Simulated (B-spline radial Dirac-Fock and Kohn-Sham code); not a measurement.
## Form factor and incoherent scattering function of U⁵³⁺

System: U⁵³⁺, [Kr] 4d3.

The computed values come from a B-spline atomic structure program: configuration-average Dirac-Fock orbitals. f₀ is the Fourier transform of the spherical electron density, S the Waller-Hartree incoherent function, and s = sin θ/λ.

```
s (Å⁻¹)      f₀       S
      0  39.000   0.000
   0.08  38.924   0.069
    0.1  38.882   0.108
   0.11  38.857   0.130
   0.14  38.769   0.210
   0.16  38.699   0.274
    0.2  38.532   0.425
   0.23  38.383   0.560
   0.28  38.092   0.820
   0.34  37.674   1.191
    0.4  37.185   1.618
   0.48  36.434   2.264
   0.58  35.352   3.170
   0.69  34.014   4.256
   0.83  32.150   5.712
   0.99  29.902   7.399
   1.18  27.224   9.348
   1.41  24.176  11.558
   1.69  20.969  13.999
   2.03  17.909  16.591
   2.42  15.312  19.077
    2.9  12.888  21.547
   3.47  10.521  23.943
```

f₀ starts at the number of electrons, 39, and has fallen to half at s ≈ 1.85 Å⁻¹. The sum of ⟨r²⟩ over the electrons is 1.604 bohr².
